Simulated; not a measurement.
**Ligand exchange: CH6OSn + C2H3F3O → CH6O2Sn + C2H3F3**

Gas-phase species: CH6OSn `C[O][SnH3]`, singlet; C2H3F3O (2,2,2-trifluoroethanol) `OCC(F)(F)F`, singlet; CH6O2Sn `C[O][SnH2][OH]`, singlet; C2H3F3 (1,1,1-trifluoroethane) `CC(F)(F)F`, singlet. The partners trade H for OH: Sn–H and C–OH bonds give way to Sn–OH and C–H.

Shapes, held fixed at every level: PBE0-D4/def2-TZVP. Flexible molecules stand in one conformer, not always the lowest. Programs: an electronic-structure code. Electronic energies: no zero-point or thermal term.

```tsv
level	kind	ΔE (kJ/mol)	less CCSD(T)/def2-TZVPP	core time (sum over the molecules)
PBE-D4/def2-TZVPP	GGA	-115.7	+3.8	16 s
r2SCAN-D4/def2-TZVPP	meta-GGA	-121.9	-2.4	28 s
B3LYP-D4/def2-TZVPP	global hybrid	-119.7	-0.2	27 s
PBE0-D4/def2-TZVPP	global hybrid	-114.4	+5.1	17 s
wB97X-V/def2-TZVPP	range-separated hybrid	-117.0	+2.5	46 s
CCSD/def2-TZVPP	coupled cluster or CI	-118.7	+0.8	–
CCSD(T)/def2-TZVPP	coupled cluster or CI	-119.5	0.0	–
```

The highest level, CCSD(T)/def2-TZVPP, gives ΔE = -119.5 kJ/mol; the levels span -121.9 to -114.4. The column of differences is taken from that level and isn't an error. No measured value is set beside it here. For atoms past krypton def2 sets carry core potentials with scalar relativity. Outer-core shells of Sn are correlated, in sets that cover them unevenly. Core time is wall time times threads, on shared x86 and Arm servers, and rough.

Timing: 27 timed runs behind this (inputs of 8 to 10 atoms) needed 0.75 s to 1.7 min of wall time each (median 3.6 s), on 2 to 4 threads of AMD EPYC 7R13 or AMD EPYC 9R45 (where recorded), plus one NVIDIA H100 GPU for one of the runs. Some hosts and some GPUs were shared with other jobs. The program was a development build.
